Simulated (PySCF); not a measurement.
Compound: C3H6AsF.
Numbering: `[F:1]/[CH:2]=[CH:3]/[CH2:4][AsH2:5]` (hydrogens: H6 on C2; H7 on C3; H8, H9 on C4; H10, H11 on As5)

Method used: PySCF, PBE0-D3(BJ)/def2-SVP geometry optimisation, gas phase.

Question: What internal coordinates does the optimisation give?

Answer: 
| bond | length (Å) | order |
| --- | --- | --- |
| F1–C2 | 1.331 | single |
| C2=C3 | 1.331 | double |
| C3–C4 | 1.485 | single |
| C4–As5 | 1.994 | single |
| C2–H6 | 1.095 | single |
| C3–H7 | 1.096 | single |
| C4–H8, C4–H9 | 1.102 | single |
| As5–H10, As5–H11 | 1.527 | single |

Bonds in one row agree within 0.01 Å and their mean is given. Orders are formal, as drawn. A selection of angles:
| angle | degrees |
| --- | --- |
| F1–C2–C3 | 122.4 |
| F1–C2–H6 | 112.7 |
| C3–C2–H6 | 124.8 |
| C2–C3–C4 | 123.7 |
| C2–C3–H7 | 117.8 |
| C4–C3–H7 | 118.5 |
| C3–C4–As5 | 115.4 |
| C3–C4–H8 | 111.3 |
| As5–C4–H8 | 105.1 |
| H8–C4–H9 | 106.8 |
| C4–As5–H10 | 94.8 |
| H10–As5–H11 | 91.9 |

Torsions: F1–C2–C3–C4 -179° (antiperiplanar); C2–C3–C4–As5 112° (anticlinal). The mirror-image conformer, all signs reversed, is as good.

Of the pairs four or more bonds apart, H6···H9 is among the closest relative to their van der Waals radii: 2.50 Å, 104 % of the sum of Bondi's values. As5 (arsenic bonded to C and 2 H) is pyramidal (angles 95.0°, 94.8° and 91.9°, sum 281.7°, 0.89 Å off the plane of its three neighbours). The 2 C–C bonds span 1.331 Å (C2=C3, drawn double) to 1.485 Å (C3–C4, drawn single), a spread of 0.154 Å.

Point group: C1 (no symmetry element, even within 0.4 Å). Not checked by PBE0-D3(BJ)/def2-SVP frequencies. One conformer, not necessarily the lowest (C2–C3–C4–As5 112°, C3–C4–As5–H -47° and 45°).

Timing: the PBE0-D3(BJ)/def2-SVP geometry optimisation behind this (11 atoms in its input) needed 39 s of wall time on one thread (processor not recorded).
